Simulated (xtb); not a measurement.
Input for xtb:
```
$ xtb mol.xyz --gfn 2 --chrg 1 --uhf 1 --hess --json

# file mol.xyz
8

C     -0.71874859     0.13634016    -0.02510292
C      0.71874859    -0.13634016     0.02510292
H     -1.25610398    -0.58656361    -0.67710659
H     -0.97235396     1.16105611    -0.29217710
H     -1.23187435    -0.16588763     0.91394436
H      0.97235396    -1.16105611     0.29217710
H      1.25610398     0.58656361     0.67710659
H      1.23187435     0.16588763    -0.91394436
```

Task: What does this run give for the harmonic frequencies (imaginary ones negative), zero-point energy, total energy, partial charges in atom order?

Result: 
```
Item                                                                                                                                                Result
----------------------------------------------  ----------------------------------------------------------------------------------------------------------
harmonic frequencies (imaginary ones negative)  274, 464, 702, 810, 824, 1105, 1172, 1177, 1252, 1277, 1355, 1420, 2685, 2703, 2794, 2814, 3033, 3046 cm⁻¹
zero-point energy                                                                                                                            41.3 kcal/mol
total energy                                                                                                                                  -6.783302 Ha
partial charges in atom order                                                     C1 -0.11, C2 -0.11, H3 0.23, H4 0.14, H5 0.23, H6 0.14, H7 0.23, H8 0.23
```
